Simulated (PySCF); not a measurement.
Stationary points of C2H4S2 at multiplicity 1, optimised with PBE-D3(BJ)/def2-SVP, restricted, density fitting as run in PySCF 2.14.0. Energies in kcal/mol relative to structure 2; the second column of energies is the same functional in def2-TZVP, all at the same geometries.

Structure 1:

```xyz
8

C     -1.8458    -1.1576     0.1082
C     -0.7852    -0.9770    -0.4699
S      0.9071     2.0671     0.4019
S      2.1756     0.9829    -0.8616
H     -0.1338     1.1682     0.4253
H     -2.7877    -1.3248     0.6134
H      0.1656    -0.7959    -0.9673
H      2.8495     0.2614     0.0892
```
Charge 0, spin multiplicity 1.

Structure 2:

```xyz
8

C     -1.6496    -0.3088     0.1181
C     -0.3052    -0.2981     0.0420
S      0.6523     1.1354     0.4552
S      2.3084     0.9618    -0.8174
H     -2.2281     0.5973     0.3582
H     -2.2054    -1.2457    -0.0400
H      0.2811    -1.1971    -0.2146
H      3.1556     0.3539     0.0705
```
Charge 0, spin multiplicity 1.

Structure 3:

```xyz
8

C     -1.7116    -1.1526     0.8181
C     -0.5946    -0.4833     1.0527
S      0.7361     0.3158     1.3027
S      2.4642     1.5860    -1.3541
H     -2.0718    -1.3141    -0.2110
H     -2.3059    -1.5639     1.6500
H      1.1675     1.9852    -1.4587
H      2.1307     0.3044    -1.6669
```
Charge 0, spin multiplicity 1.

| structure | point group | nature | def2-SVP | def2-TZVP |
|---|---|---|---|---|
| 1 C#C.SS | C1 | minimum of the loosely bound pieces | 42.6 | ___ |
| 2 C=CSS | C1 | minimum | 0.0 | 0.0 |
| 3 C=C=S.S | C1 | minimum of the loosely bound pieces | 17.7 | ___ |
| 4 C1=CS1.S | C1 | minimum of the loosely bound pieces | 49.6 | ___ |

What belongs in the gaps?


- 1 C#C.SS, def2-TZVP: 41.7
- 3 C=C=S.S, def2-TZVP: 21.2
- 4 C1=CS1.S, def2-TZVP: 52.4
